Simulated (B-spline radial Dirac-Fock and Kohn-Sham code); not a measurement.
**Relative photoemission cross sections at Cr Kα (5414.7 eV): 3d3/2, 3d5/2, W to Rf**

Method: the independent-particle Dirac-Slater model, thresholds from Dirac-Fock. Computed with a B-spline atomic structure program. Cross sections are relative to C 1s, computed as 0.2777 kb at this energy; β is from the dipole term. Free atoms in their tabulated ground configurations, whose changes along a row show as steps; without correlation, outer binding energies come out low.

```csv
Z,element,σ 3d3/2,σ 3d5/2,β 3d5/2,binding 3d5/2 (eV)
74,W,84.0,114,1.22,1816.7
75,Re,90.1,122,1.22,1893.5
76,Os,96.6,131,1.23,1972.1
80,Hg,126,170,1.23,2303.1
81,Tl,134,181,1.23,2396.4
82,Pb,142,192,1.23,2491.7
86,Rn,179,241,1.21,2893.0
88,Ra,200,268,1.19,3115.5
89,Ac,210,283,1.18,3228.4
90,Th,222,297,1.17,3343.0
91,Pa,233,313,1.16,3448.1
92,U,245,328,1.14,3559.9
93,Np,257,345,1.12,3672.9
94,Pu,270,362,1.10,3781.9
95,Am,283,379,1.08,3897.6
96,Cm,296,397,1.05,4020.7
97,Bk,310,415,1.02,4133.4
98,Cf,323,433,0.98,4253.5
102,No,381,512,0.77,4748.8
103,Lr,398,533,0.69,4886.9
104,Rf,406,554,0.60,5020.5
```
